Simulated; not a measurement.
Reactions of BClH$_{2}$O$_{2}$, SMILES `OB(O)Cl`.

Program: an electronic-structure code. Geometries: PBE0-D4/def2-TZVP. ΔE: electronic, gas phase. CCSD(T)/CBS is the MP2 limit (def2-TZVPP, def2-QZVPP) plus CCSD(T) − MP2 in def2-TZVPP, frozen cores. This one scheme is used for every species. Functionals use def2-TZVPP. For Ge outer-core shells are correlated without core-valence functions, which leaves a few kJ/mol of doubt a bond. Scalar relativity is left out up to krypton. One conformer a species, not always the lowest.

```
                                         reaction  CCSD/CBS(def2) (kJ/mol)  ωB97M-V (kJ/mol)
                `OB(O)Cl` + H₂S → `OB(S)Cl` + H₂O                       63                66
                    `OB(O)Cl` + H₂ → `OBCl` + H₂O                       96               104
           `OB(O)Cl` + ethanol → `CCOB(O)O` + HCl                      -46               -43
            `OB(O)Cl` + CH₃NH₂ → `NCB(O)Cl` + H₂O                      126               128
    `OB(O)Cl` + pyrrole → `OB(O)c1ccc[nH]1` + HCl                       43                45
`OB(O)Cl` + `[OH][GeH3]` → `OB(O)[O][GeH3]` + HCl                      -53               -49
              `OB(O)Cl` + `BS` → `BSB(O)Cl` + H₂O                       87                91
               `OB(O)Cl` + HCl → `OB(Cl)Cl` + H₂O                       49                50
             `OB(O)Cl` + CH₃SH → `CSB(O)Cl` + H₂O                       56                59
             `OB(O)Cl` + CH₃OH → `COB(O)Cl` + H₂O                       -6                -3
```

**Question.** Give the CCSD(T)/CBS values in the same order. (Estimate.)

**Answer.** The program gave: 59, 98, -45, 123, 41, -51, 82, 46, 51, -7 kJ/mol.

Largest T1 diagnostic: 0.015, for `BS`.

Wall-clock times of runs on species here (2 to 14 atoms): PBE0-D4/def2-TZVPP single point (22 runs), 0.05 to 10 s each on 2 to 4 threads, plus one NVIDIA H100 GPU for 2 of the runs; PBE0-D4/def2-TZVP vibrational analysis (18 runs), 0.15 s to 4 min each on 2 to 4 threads. They ran on various AMD EPYC, Arm Neoverse and Intel Xeon processors (where recorded). Some hosts and some GPUs were shared, so the times are rough. The program was a development build.
